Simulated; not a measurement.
**Nudged elastic band run: AlH8N3O**

input.yaml

```yaml
crystal:
  periodic: [false, false, false]
  atoms:
    - { symbol: Al, position_ang: [0.22137, -0.315568, -0.095518] }
    - { symbol: O, position_ang: [1.470807, -0.091148, -1.298614] }
    - { symbol: "N", position_ang: [-1.293487, -1.242984, -0.471591] }
    - { symbol: "N", position_ang: [0.734458, -0.374628, 1.645186] }
    - { symbol: H, position_ang: [0.170511, 2.118496, -0.974152] }
    - { symbol: "N", position_ang: [-0.397089, 1.629554, -0.278714] }
    - { symbol: H, position_ang: [2.007584, -0.841275, -1.571139] }
    - { symbol: H, position_ang: [-1.63288, -1.373698, -1.421423] }
    - { symbol: H, position_ang: [-1.568921, -2.056264, 0.073079] }
    - { symbol: H, position_ang: [0.213351, -0.865888, 2.366469] }
    - { symbol: H, position_ang: [1.713591, -0.353781, 1.918914] }
    - { symbol: H, position_ang: [-0.254819, 2.062929, 0.636078] }
    - { symbol: H, position_ang: [-1.384376, 1.704354, -0.528574] }
basis:
  gaussian: { orbitals: def2-SVP }
hamiltonian:
  xc: b3lyp
neb:
  order_check: false
  images: 7
  f_tol: 0.03
  max_iterations: 60
  final_atoms:
    - { symbol: Al, position_ang: [-0.07405825, -0.15484999, 0.22846184] }
    - { symbol: O, position_ang: [1.48580571, 0.19855574, -1.01180559] }
    - { symbol: "N", position_ang: [-1.14498793, -1.34927428, -0.59090451] }
    - { symbol: "N", position_ang: [0.74918693, -0.55034392, 1.77288706] }
    - { symbol: H, position_ang: [0.98691871, 1.0775536, -1.1146278] }
    - { symbol: "N", position_ang: [-0.50220425, 1.60363408, -0.24733587] }
    - { symbol: H, position_ang: [1.38803011, -0.28898535, -1.844547] }
    - { symbol: H, position_ang: [-2.04547453, -1.12770133, -1.00505833] }
    - { symbol: H, position_ang: [-1.09271641, -2.35032341, -0.42679438] }
    - { symbol: H, position_ang: [0.2773711, -0.84681131, 2.62089585] }
    - { symbol: H, position_ang: [1.72557483, -0.3606854, 1.9747251] }
    - { symbol: H, position_ang: [-0.41827398, 2.34737053, 0.44473953] }
    - { symbol: H, position_ang: [-1.33507203, 1.80196004, -0.8006349] }
  initial_path:
    images:
      - { positions_ang: [[0.22137, -0.315568, -0.095518], [1.470807, -0.091148, -1.298614], [-1.293487, -1.242984, -0.471591], [0.734458, -0.374628, 1.645186], [0.170511, 2.118496, -0.974152], [-0.397089, 1.629554, -0.278714], [2.007584, -0.841275, -1.571139], [-1.63288, -1.373698, -1.421423], [-1.568921, -2.056264, 0.073079], [0.213351, -0.865888, 2.366469], [1.713591, -0.353781, 1.918914], [-0.254819, 2.062929, 0.636078], [-1.384376, 1.704354, -0.528574]] }
      - { positions_ang: [[0.15589042, -0.34697182, -0.00426712], [1.47833995, -0.00702755, -1.25190659], [-1.28253576, -1.30863984, -0.47399113], [0.73863568, -0.43711184, 1.69506915], [0.28417932, 1.8749638, -0.94546243], [-0.41123893, 1.64450352, -0.27880178], [1.87708279, -0.63008665, -1.68684131], [-1.64525739, -1.37930121, -1.41273585], [-1.5991944, -2.11209542, 0.05312692], [0.25411199, -0.91184933, 2.44511818], [1.70273578, -0.32881819, 1.95025599], [-0.2349323, 2.16504255, 0.55033761], [-1.31771716, 1.77749098, -0.63990064]] }
      - { positions_ang: [[0.09041085, -0.37837565, 0.08698377], [1.48587291, 0.0770929, -1.20519917], [-1.27158453, -1.37429567, -0.47639127], [0.74281336, -0.49959568, 1.7449523], [0.39784765, 1.63143161, -0.91677286], [-0.42538885, 1.65945303, -0.27888957], [1.74658158, -0.4188983, -1.80254362], [-1.65763478, -1.38490442, -1.4040487], [-1.62946781, -2.16792685, 0.03317485], [0.29487298, -0.95781067, 2.52376735], [1.69188056, -0.30385537, 1.98159797], [-0.2150456, 2.26715611, 0.46459723], [-1.25105832, 1.85062796, -0.75122727]] }
      - { positions_ang: [[0.02493127, -0.40977947, 0.17823465], [1.49340586, 0.16121335, -1.15849176], [-1.26063329, -1.43995151, -0.4787914], [0.74699104, -0.56207952, 1.79483545], [0.51151597, 1.38789941, -0.88808329], [-0.43953878, 1.67440255, -0.27897735], [1.61608037, -0.20770995, -1.91824594], [-1.67001216, -1.39050764, -1.39536154], [-1.65974121, -2.22375827, 0.01322277], [0.33563398, -1.003772, 2.60241653], [1.68102534, -0.27889256, 2.01293996], [-0.1951589, 2.36926966, 0.37885684], [-1.18439948, 1.92376494, -0.86255391]] }
      - { positions_ang: [[-0.04054831, -0.44118329, 0.26948553], [1.50093882, 0.2453338, -1.11178435], [-1.24968206, -1.50560734, -0.48119154], [0.75116872, -0.62456336, 1.8447186], [0.6251843, 1.14436722, -0.85939372], [-0.4536887, 1.68935206, -0.27906514], [1.48557916, 0.0034784, -2.03394825], [-1.68238955, -1.39611085, -1.38667439], [-1.69001462, -2.2795897, -0.00672931], [0.37639497, -1.04973333, 2.68106571], [1.67017012, -0.25392974, 2.04428194], [-0.1752722, 2.47138322, 0.29311646], [-1.11774065, 1.99690192, -0.97388054]] }
      - { positions_ang: [[-0.04892579, -0.36959997, 0.25922961], [1.49715554, 0.23363928, -1.08678966], [-1.22350852, -1.46652408, -0.50861978], [0.75067327, -0.6060085, 1.82676072], [0.7156179, 1.12766381, -0.92320224], [-0.46581759, 1.66792257, -0.27113282], [1.4611919, -0.06963754, -1.98659794], [-1.7731608, -1.32900847, -1.29127038], [-1.54069007, -2.29727313, -0.11174558], [0.351639, -0.99900283, 2.66602324], [1.6840213, -0.28061866, 2.02689273], [-0.23602265, 2.44038005, 0.33102223], [-1.17207349, 1.94816645, -0.93056913]] }
      - { positions_ang: [[-0.05730328, -0.29801664, 0.24897369], [1.49337226, 0.22194477, -1.06179497], [-1.19733499, -1.42744081, -0.53604802], [0.75017782, -0.58745364, 1.80880283], [0.80605151, 1.11096041, -0.98701076], [-0.47794648, 1.64649307, -0.26320051], [1.43680464, -0.14275347, -1.93924762], [-1.86393204, -1.26190609, -1.19586636], [-1.39136552, -2.31495656, -0.21676184], [0.32688303, -0.94827232, 2.65098078], [1.69787248, -0.30730757, 2.00950352], [-0.29677309, 2.40937688, 0.368928], [-1.22640634, 1.89943098, -0.88725772]] }
      - { positions_ang: [[-0.06568077, -0.22643331, 0.23871776], [1.48958898, 0.21025026, -1.03680028], [-1.17116146, -1.38835755, -0.56347627], [0.74968238, -0.56889878, 1.79084495], [0.89648511, 1.094257, -1.05081928], [-0.49007536, 1.62506358, -0.25526819], [1.41241737, -0.21586941, -1.89189731], [-1.95470329, -1.19480371, -1.10046235], [-1.24204097, -2.33263999, -0.32177811], [0.30212706, -0.89754182, 2.63593831], [1.71172366, -0.33399649, 1.99211431], [-0.35752354, 2.3783737, 0.40683376], [-1.28073918, 1.85069551, -0.84394631]] }
      - { positions_ang: [[-0.07405825, -0.15484999, 0.22846184], [1.48580571, 0.19855574, -1.01180559], [-1.14498793, -1.34927428, -0.59090451], [0.74918693, -0.55034392, 1.77288706], [0.98691871, 1.0775536, -1.1146278], [-0.50220425, 1.60363408, -0.24733587], [1.38803011, -0.28898535, -1.844547], [-2.04547453, -1.12770133, -1.00505833], [-1.09271641, -2.35032341, -0.42679438], [0.2773711, -0.84681131, 2.62089585], [1.72557483, -0.3606854, 1.9747251], [-0.41827398, 2.34737053, 0.44473953], [-1.33507203, 1.80196004, -0.8006349]] }
```

Command:

```bash
$ dft run input.yaml --threads 2 --pin off --max-ram 3072MiB --backend cpu --events-out ev --progress --plain --runs-dir out
```

Output, in part (warnings, iteration lines, the closing report on the highest movable image, with atoms numbered from 0):

```
NEB end point (image 0): max|allowed force component| = 2.297e-2 eV/Å (the criterion of neb.relax_end_points is 1.000e-2)
NEB end point (image 8): max|allowed force component| = 2.784e-2 eV/Å (the criterion of neb.relax_end_points is 1.000e-2)
NEB iter   1: max|band force component| = 1.099e1 eV/Å  barrier→ = 1.7285 eV  barrier← = 0.8676 eV  Δτ_max = 0.1912 Å  (229 SCF iters)
NEB iter   2: max|band force component| = 1.757e0 eV/Å  barrier→ = 1.1074 eV  barrier← = 0.2466 eV  Δτ_max = 0.1996 Å  (194 SCF iters)
NEB iter   3: max|band force component| = 2.200e0 eV/Å  barrier→ = 1.0131 eV  barrier← = 0.1522 eV  Δτ_max = 0.0943 Å  (191 SCF iters)
NEB iter   4: max|band force component| = 9.792e-1 eV/Å  barrier→ = 0.9722 eV  barrier← = 0.1113 eV  Δτ_max = 0.1003 Å  (179 SCF iters)
NEB iter   5: max|band force component| = 5.665e-1 eV/Å  barrier→ = 0.9426 eV  barrier← = 0.0818 eV  Δτ_max = 0.0998 Å  (184 SCF iters)
NEB iter   6: max|band force component| = 8.304e-1 eV/Å  barrier→ = 0.9364 eV  barrier← = 0.0756 eV  Δτ_max = 0.0500 Å  (182 SCF iters)
NEB iter   7: max|band force component| = 4.986e-1 eV/Å  barrier→ = 0.9330 eV  barrier← = 0.0721 eV  CI = image 6  Δτ_max = 0.0500 Å  (174 SCF iters)
NEB iter   8: max|band force component| = 3.819e-1 eV/Å  barrier→ = 0.9297 eV  barrier← = 0.0688 eV  CI = image 6  Δτ_max = 0.0499 Å  (175 SCF iters)
NEB iter   9: max|band force component| = 4.627e-1 eV/Å  barrier→ = 0.9230 eV  barrier← = 0.0621 eV  CI = image 6  Δτ_max = 0.0500 Å  (177 SCF iters)
NEB iter  10: max|band force component| = 3.807e-1 eV/Å  barrier→ = 0.9178 eV  barrier← = 0.0569 eV  CI = image 6  Δτ_max = 0.0499 Å  (175 SCF iters)
NEB iter  11: max|band force component| = 3.876e-1 eV/Å  barrier→ = 0.9126 eV  barrier← = 0.0517 eV  CI = image 6  Δτ_max = 0.0996 Å  (175 SCF iters)
NEB iter  12: max|band force component| = 4.120e-1 eV/Å  barrier→ = 0.9041 eV  barrier← = 0.0432 eV  CI = image 6  Δτ_max = 0.1968 Å  (183 SCF iters)
NEB iter  13: max|band force component| = 4.576e-1 eV/Å  barrier→ = 0.9004 eV  barrier← = 0.0396 eV  CI = image 6  Δτ_max = 0.1377 Å  (188 SCF iters)
NEB iter  14: max|band force component| = 1.380e-1 eV/Å  barrier→ = 0.8984 eV  barrier← = 0.0376 eV  CI = image 6  Δτ_max = 0.0247 Å  (180 SCF iters)
NEB iter  15: max|band force component| = 4.816e-2 eV/Å  barrier→ = 0.8982 eV  barrier← = 0.0374 eV  CI = image 6  Δτ_max = 0.0168 Å  (173 SCF iters)
NEB iter  16: max|band force component| = 2.339e-2 eV/Å  barrier→ = 0.8981 eV  barrier← = 0.0372 eV  CI = image 6  Δτ_max = 0.0000 Å  (356 SCF iters)
Total energy: -13241.39568372 eV, -486.6123160364 hartree
Atom 0 at    -0.021185    -0.225410     0.197381 Å, force    -0.003939     0.005162     0.003232 eV/Å
Atom 1 at     1.460373     0.242277    -0.979327 Å, force     0.000039    -0.003501    -0.002595 eV/Å
Atom 2 at    -1.208920    -1.364285    -0.522382 Å, force     0.006830    -0.010595     0.002739 eV/Å
Atom 3 at     0.745253    -0.553517     1.782064 Å, force     0.005115     0.002770    -0.005856 eV/Å
Atom 4 at     0.781908     1.145490    -1.001778 Å, force     0.011861     0.003046    -0.007362 eV/Å
Atom 5 at    -0.426337     1.582216    -0.329603 Å, force    -0.008578     0.002840     0.009468 eV/Å
Atom 6 at     1.523802    -0.193429    -1.839889 Å, force    -0.001279    -0.001252    -0.000272 eV/Å
Atom 7 at    -2.074577    -1.108232    -0.986321 Å, force     0.000544     0.003940     0.002216 eV/Å
Atom 8 at    -1.189822    -2.368923    -0.376313 Å, force    -0.004017     0.001334    -0.003939 eV/Å
Atom 9 at     0.262125    -0.873106     2.614647 Å, force    -0.002914     0.000204    -0.001741 eV/Å
Atom 10 at     1.727365    -0.402507     1.988342 Å, force    -0.001558    -0.002662     0.006076 eV/Å
Atom 11 at    -0.334223     2.333115     0.354650 Å, force    -0.001046     0.000606    -0.002157 eV/Å
Atom 12 at    -1.245662     1.786409    -0.901472 Å, force    -0.001058    -0.001892     0.000190 eV/Å
Dipole moment:    -0.146768     0.149887    -0.273021 e Å
```

The run converged. A vibrational analysis at the climbing image gives one clearly imaginary mode, 633i cm⁻¹: a first-order saddle point. The orbitals stay closed-shell, which can raise the energy where a bond breaks towards radicals; this wasn't checked here.

Final band (atoms are numbered from 1 in the order of the input):

```
image  path coordinate (Å)  energy (eV)  H5–N6 (Å)  O2–H5 (Å)
    0                 0.00         0.00       1.02       2.58
    1                 0.39         0.01       1.02       2.46
    2                 0.78         0.04       1.02       2.28
    3                 1.17         0.11       1.03       2.11
    4                 1.56         0.21       1.04       1.90
    5                 1.95         0.50       1.11       1.54
    6                 2.34         0.90       1.45       1.13
    7                 2.56         0.87       1.67       1.04
    8                 2.78         0.86       1.80       1.02
```

Time of the run: 6 min on 2 threads of Arm Neoverse V1, on a shared host, peak memory 0.26 GiB.
